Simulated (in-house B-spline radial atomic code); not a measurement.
# Bk+: [Ne] 3s1 3p6 3d10 4s2 4p6 4d10 4f14 5s2 5p6 5d10 5f9 6s2 6p6 7s2 (with a hole in an inner shell)

Method: Dirac-Hartree-Fock, average of configuration, Fermi nucleus of rms radius 5.81532 fm. Calculated with a B-spline radial code for spherical atoms.

Screening seen three ways: the hydrogenic charge with the same mean radius, Z_r = [3n² - l(l+1)]/(2<r>), the one with the same energy, Z_e = n√(-2ε), and Slater's rules. Values are occupation-weighted means over j. An effective charge above Z reflects the relativistic contraction of the inner shells.

```tsv
shell	electrons	ε (eV)	<r> (bohr)	Z_r	Z_e	Slater
1s	2	-132720	0.0126	119.03	98.77	96.70
2s	2	-25592	0.05201	115.35	86.74	92.85
2p	6	-21378	0.04906	101.92	79.28	92.85
3s	1	-6725.4	0.1357	99.50	66.70	86.10
3p	6	-5513.4	0.1397	89.49	60.39	86.10
3d	10	-4367.5	0.129	81.39	53.75	76.85
4s	2	-1832.5	0.2915	82.33	46.42	70.10
4p	6	-1431.9	0.3129	73.49	41.04	70.10
4d	10	-993.89	0.3253	64.56	34.19	58.85
4f	14	-572.5	0.3153	57.08	25.95	47.45
5s	2	-443.62	0.5998	62.52	28.55	40.35
5p	6	-311.16	0.6694	54.52	23.91	40.35
5d	10	-158.4	0.7794	44.27	17.06	26.85
6s	2	-78.082	1.324	40.78	14.37	12.60
6p	6	-42.616	1.622	32.67	10.62	12.60
5f	9	-24.895	1.108	28.42	6.76	17.20
7s	2	-12.298	3.586	20.50	6.65	3.85
```

The least bound orbital is 7s1/2 at -12.3 eV, and it is also the most diffuse (<r> = 3.586 bohr). The part-filled 3s shell lies below the filled 7s shell in orbital energy.

Spin-orbit splittings of the orbital energies (j = l + 1/2 above j = l - 1/2 when positive): 2p 5009 eV, 3p 1188 eV, 3d 232.6 eV, 4p 325.6 eV, 4d 59.52 eV, 4f 16.46 eV, 5p 82.16 eV, 5d 12.78 eV, 6p 14.39 eV, 5f 1.779 eV.

For the 1s electron the small component carries 14.4 % of the norm, the zero-frequency Breit interaction raises the level by 612.6 eV, self-energy by 435.9 eV, and vacuum polarisation lowers it by 117.9 eV.

Cost: the run behind this took 2.2 s on one thread (processor not recorded).
